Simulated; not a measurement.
A set of 12 reactions (group exchange), with CCSD(T)/CBS values in kJ/mol:

| reaction | ΔE |
| --- | --- |
| `C[SiH2]B[SiH3]` + `[OH][GeH2][SiH3]` → `[OH][GeH]([SiH3])[SiH3]` + `B[SiH2]C` | -27.0 |
| `FB(F)[CH2][SbH2]` + `COC1CO1` → `FB(F)C1CO1` + `CO[CH2][SbH2]` | 75.2 |
| `C=NBC[SiH3]` + `CCl` → `C=NBCCl` + `C[SiH3]` | 2.5 |
| `[SiH3][CH2][AlH][Br]` + `COCN` → `NCO[SiH3]` + `C[CH2][AlH][Br]` | -103.1 |
| `C=C([SiH3])CCl` + SiH₄ → `C=C([SiH3])[SiH3]` + `CCl` | -30.9 |
| `N#Cc1ccccc1` + `CO[SiH](F)OC` → `CO[Si](F)(C#N)OC` + `c1ccccc1` | -44.7 |
| `[SeH][SiH]1C[SiH2]1` + `[CH2]1[AlH][SiH2]1` → `[SeH][SiH]1[CH2][AlH]1` + `C1[SiH2][SiH2]1` | -5.0 |
| `[OH][GaH][GeH3]` + `BO` → `O[BH][GaH][GeH3]` + H₂O | 88.3 |
| `[F][Ga]([SiH3])[Cl]` + `N[SiH3]` → `N[SiH2][Ga]([F])[SiH3]` + HCl | 118.2 |
| `C[O][In]([NH2])[SH]` + CH₄ → `C[O][In]([CH3])[SH]` + NH₃ | 22.8 |
| `C[CH](F)[AlH2]` + CH₃OH → `C[CH]([AlH2])CO` + H–F | -68.7 |
| `[NH2][Zn][NH2]` + `CF` → `[NH2][Zn][CH2]F` + NH₃ | 49.5 |

Calculated with an electronic-structure code (gas phase, PBE0-D4/def2-TZVP geometries, no zero-point term in ΔE). CCSD(T)/CBS adds triple-zeta CCSD(T) − MP2 to the extrapolated MP2 energy (def2 sets, frozen cores). This one scheme is used for every species. DFT in def2-TZVPP. def2 core potentials past Kr. For Br, Ga, Ge, In, Sb, Se outer-core shells are correlated without core-valence functions, which leaves a few kJ/mol of doubt a bond. Scalar relativity is left out up to krypton. One conformer a species, not always the lowest.

Q: Give the mean, mean absolute and largest difference (level minus CCSD(T)/CBS, kJ/mol) for: PBE-D4, PBE0-D4, ωB97X-V, B2PLYP, PBE, r2SCAN, PBE0, HF/def2-TZVPP, MP2/def2-TZVPP, SCS-MP2/def2-TZVPP, CCSD/def2-TZVPP, CCSD(T)/def2-TZVPP, SCS-MP2/def2-QZVPP, HF/CBS(def2). (Best estimate.)

A: the program gave:
```json
{"level": "PBE-D4", "mean": "0.4", "mean absolute": "7.3", "largest": "-18.0"}
{"level": "PBE0-D4", "mean": "0.5", "mean absolute": "5.0", "largest": "10.6"}
{"level": "ωB97X-V", "mean": "3.0", "mean absolute": "3.7", "largest": "16.3"}
{"level": "B2PLYP", "mean": "2.9", "mean absolute": "4.0", "largest": "17.2"}
{"level": "PBE", "mean": "1.1", "mean absolute": "7.4", "largest": "20.9"}
{"level": "r2SCAN", "mean": "3.0", "mean absolute": "4.2", "largest": "16.7"}
{"level": "PBE0", "mean": "1.2", "mean absolute": "5.2", "largest": "14.3"}
{"level": "HF/def2-TZVPP", "mean": "6.6", "mean absolute": "9.0", "largest": "33.1"}
{"level": "MP2/def2-TZVPP", "mean": "1.4", "mean absolute": "4.6", "largest": "10.8"}
{"level": "SCS-MP2/def2-TZVPP", "mean": "2.7", "mean absolute": "3.9", "largest": "13.4"}
{"level": "CCSD/def2-TZVPP", "mean": "1.3", "mean absolute": "1.9", "largest": "5.5"}
{"level": "CCSD(T)/def2-TZVPP", "mean": "1.2", "mean absolute": "1.7", "largest": "4.2"}
{"level": "SCS-MP2/def2-QZVPP", "mean": "2.1", "mean absolute": "3.6", "largest": "11.7"}
{"level": "HF/CBS(def2)", "mean": "6.7", "mean absolute": "9.5", "largest": "33.2"}
```

The largest T1 diagnostic in the set is 0.015, for `[NH2][Zn][NH2]` (customary mark 0.02).

CCSD(T)/CBS is a level of theory with its own doubt, and the functionals carry their triple-zeta basis error, so these figures describe this set and don't rank the functionals.

Wall times of runs on species here (2 to 14 atoms): PBE-D4/def2-TZVPP single point (46 runs), 0.2 to 32 s each on 2 to 4 threads, plus one NVIDIA H100 GPU for 5 of the runs; PBE0-D4/def2-TZVPP single point (46 runs), 0.15 to 24 s each on 2 to 4 threads, plus one NVIDIA H100 GPU for 5 of the runs; CCSD(T)/def2-QZVPP single point (12 runs), 0.75 to 87 s each on 2 to 4 threads, plus one NVIDIA H100 GPU for one of the runs; MP2/def2-QZVPP single point (31 runs), 5.5 to 48 s each on 2 to 4 threads, plus one NVIDIA H100 GPU for 5 of the runs; CCSD(T)/def2-TZVPP single point (44 runs), 0.25 s to 7.1 min each on 2 to 4 threads, plus one NVIDIA H100 GPU for 6 of the runs; PBE0-D4/def2-TZVP vibrational analysis (30 runs), 0.8 s to 6.7 min each on 2 to 4 threads, plus one NVIDIA H100 GPU for 2 of the runs. They ran on various AMD EPYC, Arm Neoverse and Intel Xeon processors (where recorded). Some hosts and some GPUs were shared, and the program was a development build.
